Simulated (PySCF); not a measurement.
Mt¹⁰⁰⁺ (meitnerium, charge +100) across methods

[He] 2s2 2p5, 2P determinant. All numbers are calculated (PySCF 2.14, the spin-free X2C one-electron Hamiltonian (Gaussian nucleus), in an even-tempered Gaussian basis (17 s from 100 bohr⁻², ratio 2.2; 14 p from 130 bohr⁻², ratio 2.2; 5 d from 490 bohr⁻², ratio 2.4; 5 f from 740 bohr⁻², ratio 2.4; 4 g from 1100 bohr⁻², ratio 2.4)). The B2PLYP total includes its PT2 part (frozen core); its orbital energies are those of the SCF part.

```
 method   E (hartree)  mean ε 2s β (eV)  mean ε 2p α (eV)  mean ε 2p β (eV)  Σ⟨r²⟩ (bohr²)   ⟨S²⟩
r2SCANh     -25849.08          -47390.0          -39539.7          -39490.8        0.01484  0.750
 B2PLYP     -25848.41          -47496.9          -39632.2          -39581.1        0.01484  0.750
    PBE     -25851.81          -47324.2          -39480.3          -39434.5        0.01485  0.750
    LDA     -25827.65          -47284.8          -39468.6          -39417.8        0.01486  0.750
    UHF  -25843.37861          -47646.5          -39763.8          -39707.8        0.01484  0.750
 r2SCAN     -25849.67          -47361.4          -39514.7          -39466.5        0.01484  0.750
   PBE0     -25849.78          -47405.3          -39551.6          -39503.3        0.01485  0.750
```

Spin-orbit coupling, absent here, splits the open shell strongly.
